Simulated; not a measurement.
Values are calculated unless marked as measured or tabulated.
All-electron atom: Db V in [Rn] 5f14 6d1.

Level of theory: Dirac Kohn-Sham, LDA (Slater exchange, Perdew-Wang correlation), spin-unpolarised, spherical densities, point nucleus; open shells fill j = l - 1/2 first (a radial shooting solver on a logarithmic mesh with Libxc functionals).

Energy parts (hartree):
| part | energy |
|---|---|
| total | -39770.6363 |
| kinetic | 53850.0307 |
| electron-nucleus | -107355.0481 |
| Hartree | 14332.1582 |
| exchange-correlation | -597.7771 |

Orbitals (lengths in bohr, moments of r in powers of bohr; r(max) is where P^2 peaks):
| orbital | occ. | eigenvalue (hartree) | r(max) | small-component weight |
|---|---|---|---|---|
| 1s1/2 | 2 | -5943.748 | 0.006171 | 1.76e-01 |
| 2s1/2 | 2 | -1172.291 | 0.03897 | 4.27e-02 |
| 2p1/2 | 2 | -1134.124 | 0.02652 | 4.29e-02 |
| 2p3/2 | 4 | -855.3656 | 0.03736 | 3.38e-02 |
| 3s1/2 | 2 | -308.9350 | 0.1113 | 1.49e-02 |
| 3p1/2 | 2 | -291.8073 | 0.1021 | 1.49e-02 |
| 3p3/2 | 4 | -225.3831 | 0.1233 | 1.22e-02 |
| 3d3/2 | 4 | -200.1493 | 0.09369 | 1.21e-02 |
| 3d5/2 | 6 | -187.9592 | 0.09904 | 1.15e-02 |
| 4s1/2 | 2 | -85.71427 | 0.2465 | 5.68e-03 |
| 4p1/2 | 2 | -77.76117 | 0.2416 | 5.57e-03 |
| 4p3/2 | 4 | -59.32878 | 0.2811 | 4.53e-03 |
| 4d3/2 | 4 | -47.31715 | 0.2673 | 4.31e-03 |
| 4d5/2 | 6 | -44.16278 | 0.2779 | 4.09e-03 |
| 4f5/2 | 6 | -28.32723 | 0.2294 | 3.74e-03 |
| 4f7/2 | 8 | -27.42616 | 0.2339 | 3.65e-03 |
| 5s1/2 | 2 | -21.67264 | 0.4962 | 2.06e-03 |
| 5p1/2 | 2 | -18.30476 | 0.5044 | 1.95e-03 |
| 5p3/2 | 4 | -13.29148 | 0.5815 | 1.53e-03 |
| 5d3/2 | 4 | -8.50434 | 0.6088 | 1.30e-03 |
| 5d5/2 | 6 | -7.77732 | 0.6321 | 1.21e-03 |
| 5f5/2 | 6 | -2.37013 | 0.7162 | 7.51e-04 |
| 5f7/2 | 8 | -2.24646 | 0.7314 | 7.16e-04 |
| 6s1/2 | 2 | -4.53766 | 1.021 | 5.30e-04 |
| 6p1/2 | 2 | -3.46881 | 1.093 | 4.40e-04 |
| 6p3/2 | 4 | -2.60414 | 1.302 | 3.04e-04 |
| 6d3/2 | 1 | -1.44780 | 1.638 | 1.68e-04 |
| 6d5/2 | 0 | -1.37795 | 1.719 | 1.53e-04 |

The highest occupied level is 6d3/2 at -39.397 eV. Summed over all electrons, <r^2> = 44.31 bohr^2, which gives a Langevin (diamagnetic) susceptibility term of -35.1 x 10^-6 cm^3/mol. For comparison, the ionisation energy in NIST's Atomic Spectra Database is 43 eV (theoretical). In exact Kohn-Sham theory the highest level is minus the ionisation energy, but local and semilocal functionals leave it too shallow, through self-interaction and a potential that decays too fast; potentials with the right tail come closer. The density falls to 0.001 e/bohr^3 at r = 3.24 bohr.

Beside tabulated values, note that spin-unpolarised runs miss the spin-polarisation part of the exchange energy of open shells.

Timing: the calculation behind this took 0.3 s (wall time) on one thread (processor not recorded).
